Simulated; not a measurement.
Two structures of C2H8AlNO, singlet, reached by relaxing down either side of one saddle point (PBE0-D4/def2-TZVP). Energies are electronic, without zero-point energy. Basis: def2-TZVPP and def2-QZVPP; cores frozen in the correlated methods. Extrapolation: Hartree–Fock as exp(−7.88 √X), correlation as X^−2.97. First:

Al1  (0.419, -0.465, 0.388)
N2  (-0.672, 0.555, -0.567)
C3  (-0.593, 1.968, -0.863)
O4  (1.800, 0.209, 1.118)
H5  (2.060, 1.125, 1.060)
C6  (0.081, -2.361, 0.626)
H7  (-1.484, 0.130, -0.988)
H8  (0.294, 2.401, -0.393)
H9  (-1.458, 2.527, -0.485)
H10  (-0.513, 2.170, -1.938)
H11  (0.874, -2.960, 0.168)
H12  (-0.869, -2.674, 0.185)
H13  (0.061, -2.625, 1.688)
(Å)

Second:

Al1  (0.676, -0.480, 1.108)
N2  (-0.486, 1.015, 0.353)
C3  (-0.279, 1.427, -1.043)
O4  (1.519, 0.349, 2.209)
H5  (-0.079, 1.689, 1.007)
C6  (0.256, -2.127, 0.150)
H7  (-1.477, 0.946, 0.560)
H8  (0.790, 1.556, -1.217)
H9  (-0.785, 2.366, -1.274)
H10  (-0.648, 0.649, -1.711)
H11  (0.461, -2.032, -0.921)
H12  (-0.799, -2.397, 0.254)
H13  (0.851, -2.962, 0.526)
(Å)

(1) Which bonds change from the first to the second?

(2) Give the saddle point's structure and its height above each. (To be estimated.)

T1 diagnostic: at most 0.019.

## Answers

(1) C₂H₈AlNO ([CH3][NH][Al]([CH3])[OH]) → CH₃AlO ([CH3][Al][O]) + CH₅N ([CH3][NH2]) (still joined by a long Al–N bond); bonds formed: N2–H5; bonds broken: O4–H5; bonds weakened to dative contacts: Al1–N2.

(2) By the calculation: 212.1 kJ/mol above the first and 28.9 kJ/mol above the second (CCSD(T) at an estimated basis limit (MP2 extrapolated from triple and quadruple zeta, plus CCSD(T) − MP2 in triple zeta)).
Al1  (0.468, -0.528, 0.902)
N2  (-0.547, 1.001, 0.231)
C3  (-0.298, 1.634, -1.060)
O4  (1.175, 0.572, 1.905)
H5  (0.221, 1.282, 1.106)
C6  (0.312, -2.348, 0.251)
H7  (-1.510, 1.125, 0.520)
H8  (0.774, 1.612, -1.266)
H9  (-0.612, 2.681, -1.063)
H10  (-0.811, 1.116, -1.875)
H11  (0.465, -2.393, -0.831)
H12  (-0.683, -2.754, 0.455)
H13  (1.046, -3.002, 0.725)
(Å)

Labels in which every atom is bracketed show which atoms are joined, not bond orders.

For scale, one of the runs: CCSD(T)/def2-TZVPP, 278 basis functions, launched by `dft run in.yaml --threads 8 --pin off --events-out ev --progress --plain --max-ram 19148MiB`. Time: 69 s of wall clock on 8 CPU threads of a Oxide Virtual Turin-like; the host was shared. Peak host memory: 7.9 GiB.
